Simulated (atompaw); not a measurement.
## LDA (PW92) PAW (atompaw) dataset for lead, scalar-relativistic all-electron reference.

The input file (atompaw 4.2.0.5):

```
Pb 82
LDA-PW scalarrelativistic loggrid 2001 logderivrange -9 5 351
6 6 5 4 0 0
6 1 1
0 0 0
c
c
c
c
c
v
c
c
c
v
v
c
c
v
c
2
2.15 1.95 1.75 1.75
y
0.95
n
n
y
1.3
n
custom polynom gramschmidtortho sinc
3 0 troulliermartins
2.15
2.05
1.30
2.15
2.15
2.15
PWSCFOUT
UPFDX 0.0125d0 UPFXMIN -7.d0 UPFZMESH 82.d0
END
```

Command:

```bash
atompaw < Pb.input > Pb.log
```

The program printed (summary file):

```
Completed calculations for Pb (AE)

 Exchange-correlation type: LDA, Perdew-Wang correlation

 Radial integration grid is logarithmic
 r0 =   8.3947254E-05 h =   6.8836748E-03   n =      2001 rmax =   8.0000000E+01

 Scalar relativistic calculation

 AEatom converged in  33 iterations
   nz     =  82.00
   delta  =       9.053619393117E-17

 All Electron Orbital energies:
  n  l      occupancy      energy
  1  0      2.0000000E+00 -6.4735502E+03
  2  0      2.0000000E+00 -1.1584281E+03
  3  0      2.0000000E+00 -2.7849061E+02
  4  0      2.0000000E+00 -6.3436918E+01
  5  0      2.0000000E+00 -1.1186489E+01
  6  0      2.0000000E+00 -1.4397442E+00
  2  1      6.0000000E+00 -9.9397193E+02
  3  1      6.0000000E+00 -2.3135133E+02
  4  1      6.0000000E+00 -4.7987367E+01
  5  1      6.0000000E+00 -6.8895178E+00
  6  1      1.0000000E+00 -7.4579437E-01
  3  2      1.0000000E+01 -1.8323465E+02
  4  2      1.0000000E+01 -3.0114021E+01
  5  2      1.0000000E+01 -2.1336726E+00
  4  3      1.4000000E+01 -1.0365753E+01

 Total energy
   Total                    :   -41740.88614895206410

 ---
 Completed calculations for Pb (SC)

 Exchange-correlation type: LDA, Perdew-Wang correlation

 Radial integration grid is logarithmic
 r0 =   8.3947254E-05 h =   6.8836748E-03   n =      2001 rmax =   8.0000000E+01

 Scalar relativistic calculation

 SCatom converged in   2 iterations
   nz     =  82.00
   delta  =       7.268267951596E-18

 Valence Electron Orbital energies:
  n  l      occupancy      energy
   6  0      2.0000000E+00 -1.4397442E+00
   5  1      6.0000000E+00 -6.8895178E+00
   6  1      1.0000000E+00 -7.4579437E-01
   5  2      1.0000000E+01 -2.1336726E+00

 Total energy
   Total                    :   -41740.88614894486091
   Valence                  :    -1012.90752133261697

 PAW parameters:
       lmax =            2
         rc =    2.1555792419468931
        irc =         1476
   rc_shape =    1.9575312055110463
    rc_vloc =    1.7533711398742251
    rc_core =    1.7533711398742251
   Vloc: Norm-conserving Troullier-Martins with l= 3;e=   0.0000E+00
   Projector type: polynomial pseudization + Gram-Schmidt ortho.
   Sinc^2 compensation charge shape zeroed at   1.9575E+00

 Number of basis functions     6
 No.   n  nodes  l      Energy         Cp coeff         Occ
  1    6    5    0   -0.1439744E+01  0.1000000E+01  0.2000000E+01
  2  999    6    0    0.9500000E+00  0.1976334E-01  0.0000000E+00
  3    5    3    1   -0.6889518E+01  0.1000000E+01  0.6000000E+01
  4    6    4    1   -0.7457944E+00  0.1085800E+01  0.1000000E+01
  5    5    2    2   -0.2133673E+01  0.1000000E+01  0.1000000E+02
  6  999    3    2    0.1300000E+01 -0.3246742E+01  0.0000000E+00

 Eigenvalues of overlap operator (in the basis of projectors):
    1        3.41481054E-02
    2        4.45182968E-01
    3        2.22046983E+00
    4        2.73968099E+00
    5        5.43956705E+02
    6        1.23757347E+03

 Orbital leakage outside PAW augmentation regions
   orb  is_core?  %out_of_sphere
   1 0    T           0.00
   2 0    T           0.00
   3 0    T          -0.00
   4 0    T           0.00
   5 0    T           0.04
   6 0    F          50.03
   2 1    T           0.00
   3 1    T           0.00
   4 1    T           0.00
   5 1    F           0.36
   6 1    F          78.56
   3 2    T          -0.00
   4 2    T           0.00
   5 2    F           6.49
   4 3    T           0.00

 Summary of PAW energies
   Total valence energy     :  -1012.90753667998194
   Smooth energy            :     31.58615418008791
   One center               :  -1044.49369086006982
   Smooth kinetic           :     69.11355792028778
   Vloc energy              :    -38.36151771994827
   Smooth exch-corr         :    -18.63191804038054
   One-center xc            :   -731.39313317990013
```

Note: ghost state, extra bound levels that the all-electron valence spectrum of the same l lacks: s at -91.6 eV. A true bound ghost makes a file unfit for plane-wave use.

The run took about 8.1 s on one core of a shared server CPU.
